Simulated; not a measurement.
Polarisabilities and homonuclear dispersion coefficients (atomic units). Calculated with a radial shooting solver on a logarithmic mesh with Libxc functionals: scalar-relativistic Kohn-Sham, LDA (Slater exchange, Perdew-Wang correlation), spin-polarised, spherical densities, finite nucleus; open shells are filled with parallel spins first (spin-orbit coupling, left out, can overturn this in heavy ions); Fermi nuclear charge, rms radius of each element as measured or else 0.836 A^(1/3) + 0.57 fm. Response by self-consistent Sternheimer equations with the Hartree and adiabatic LDA kernel, the relativistic mass of each level held fixed and spin-orbit coupling left out. For heavy and open-shell atoms this level of theory can miss by tens of per cent. "Uncoupled" leaves out the induced potential. Quadrupole and octupole values are given only where no p, d or f shell is open.

| species | configuration | alpha1 (bohr^3) | alpha1, uncoupled | alpha2 (bohr^5) | alpha3 (bohr^7) | C6 | C8 | recommended alpha1 |
|---|---|---|---|---|---|---|---|---|
| Ca2+ | [Ar] | 3.344 | 5.255 | 7.475 | 35.32 | 11.09 | 141.8 | - |
| Np+ | [Rn] 5f4 6d1 7s1 | 64.72 | 107.1 | - | - | - | - | - |
| Pa2+ | [Rn] 5f2 6d1 | 23.58 | 38.61 | - | - | 172.5 | - | - |
| Db | [Rn] 5f14 6d3 7s2 | 75.78 | 155.6 | - | - | 969.8 | - | 42 +/- 4 |
| Eu3+ | [Xe] 4f6 | 6.059 | 11.31 | - | - | 34.39 | - | - |
| K | [Ar] 4s1 | 255.3 | 296.2 | 5679 | 179500 | 3229 | 419000 | 289.7 +/- 0.3 |
| W | [Xe] 4f14 5d4 6s2 | 66.49 | 136.6 | - | - | 803.6 | - | 68 +/- 15 |
| O | [He] 2s2 2p4 | 5.999 | 7.157 | - | - | 18.14 | - | 5.3 +/- 0.2 |
| Au2+ | [Xe] 4f14 5d9 | 8.904 | 14.64 | - | - | 58.78 | - | - |
| Lu+ | [Xe] 4f14 6s2 | 55.40 | 98.98 | 882.1 | 7878 | 539.4 | 33300 | - |

Recommended values: Schwerdtfeger and Nagle, table of static dipole polarisabilities (2023 update), measured or computed.

Time and hardware: 10 timed runs behind this took 0.27 to 4 s of wall time each (median 1.6 s), on one thread (processor not recorded).
